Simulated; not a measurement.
Ac82+, configuration [He] 2s2 2p3. Calculated with a radial shooting solver on a logarithmic mesh with Libxc functionals: scalar-relativistic Kohn-Sham, PBEsol, spin-polarised, spherical densities, finite nucleus; open shells are filled with parallel spins first (spin-orbit coupling, left out, can overturn this in heavy ions); Fermi nuclear charge, rms radius 5.6697 fm.

Normalised radial functions P(r) = r R(r), r in bohr:

| r | 2s down | 3s up |
|---|---|---|
| 0.0007009 | 0.8591 | 0.4573 |
| 0.000863 | 0.9903 | 0.5268 |
| 0.001071 | 1.1424 | 0.6073 |
| 0.001319 | 1.3038 | 0.6924 |
| 0.001637 | 1.4849 | 0.7876 |
| 0.002015 | 1.6688 | 0.8837 |
| 0.002501 | 1.8628 | 0.9842 |
| 0.003079 | 2.0425 | 1.0759 |
| 0.003821 | 2.2058 | 1.1569 |
| 0.004705 | 2.3198 | 1.2092 |
| 0.005839 | 2.3639 | 1.2205 |
| 0.00719 | 2.3003 | 1.1704 |
| 0.008923 | 2.0827 | 1.0321 |
| 0.01099 | 1.6877 | 0.7945 |
| 0.01363 | 1.0527 | 0.4240 |
| 0.01679 | 0.2167 | -0.0508 |
| 0.02083 | -0.8503 | -0.6341 |
| 0.02565 | -1.9793 | -1.2095 |
| 0.03184 | -3.0952 | -1.6905 |
| 0.0392 | -3.9139 | -1.8757 |
| 0.04865 | -4.2902 | -1.6055 |
| 0.0599 | -4.0837 | -0.8140 |
| 0.07434 | -3.3322 | 0.4634 |
| 0.09153 | -2.3197 | 1.8095 |
| 0.1136 | -1.2991 | 2.8274 |
| 0.1399 | -0.5873 | 3.0526 |
| 0.1736 | -0.1911 | 2.4740 |
| 0.2137 | -0.0456 | 1.5241 |
| 0.2652 | -0.0066 | 0.6641 |
| 0.3266 | -0.0006 | 0.2062 |
| 0.4053 | 0.0000 | 0.0385 |

2s down: eigenvalue -28461 eV, 1 radial node at r = 0.0176 bohr, <r> = 0.0588 bohr, 90 % of the charge inside 0.0914 bohr. 3s up (empty): eigenvalue -11982.7 eV, 2 radial nodes at r = 0.0165, 0.0691 bohr, <r> = 0.140 bohr, 90 % of the charge inside 0.203 bohr.

Time and hardware: the calculation behind this took 0.06 s on one thread (processor not recorded).
